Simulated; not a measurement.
The berkelium ion Bk43+, configuration [Kr] 4d10 4f8.

Method: scalar-relativistic Kohn-Sham, PBE, spin-polarised, spherical densities, finite nucleus; open shells are filled with parallel spins first (spin-orbit coupling, left out, can overturn this in heavy ions); Fermi nuclear charge, rms radius 5.82 fm (estimated from 0.836 A^(1/3) + 0.57 fm); computed with a radial shooting solver on a logarithmic mesh with Libxc functionals.

Energy parts (hartree):
part                       energy
total                 -30954.6390
kinetic                37426.2769
electron-nucleus      -75617.8052
Hartree                 7685.8138
exchange-correlation    -448.9245

Orbitals (lengths in bohr, moments of r in powers of bohr; <r^-3> diverges for s and p1/2):
orbital  occ.  eigenvalue (hartree)  <r^-3>
1s up       1             -4917.681       -
1s down     1             -4917.681       -
2s up       1             -990.5145       -
2s down     1             -990.5011       -
2p up       3             -819.0461   59730
2p down     3             -819.0332   59730
3s up       1             -301.0219       -
3s down     1             -300.6688       -
3p up       3             -253.8741   14920
3p down     3             -253.4915   14960
3d up       5             -216.4345    1576
3d down     5             -216.1372    1581
4s up       1             -121.3960       -
4s down     1             -120.8913       -
4p up       3             -105.2828    4446
4p down     3             -104.8219    4421
4d up       5             -90.70289   449.7
4d down     5             -90.24400   446.5
4f up       7             -76.58250   108.7
4f down     1             -76.03533   108.2
5s up       0             -63.96401       -
5s down     0             -63.73917       -
5p up       0             -57.38925    1696
5p down     0             -57.19382    1683

The highest occupied level is 4f down at -2069.0 eV. Spin moment in Bohr magnetons: 6. For comparison, the ionisation energy in NIST's Atomic Spectra Database is 2050 eV (theoretical). In exact Kohn-Sham theory the highest level is minus the ionisation energy, but local and semilocal functionals leave it too shallow, through self-interaction and a potential that decays too fast; potentials with the right tail come closer. Summed over all electrons, <r^2> = 3.079 bohr^2, which gives a Langevin (diamagnetic) susceptibility term of -2.44 x 10^-6 cm^3/mol. The spin density at the nucleus is -162.8 e/bohr^3 (1s 0.4, 2s -37.4, 3s -350.6, 4s 224.8). The electron density at the nucleus is 1.053e+07 e/bohr^3 (large components only).

Run time: the run behind this took 0.21 s on one thread (processor not recorded).
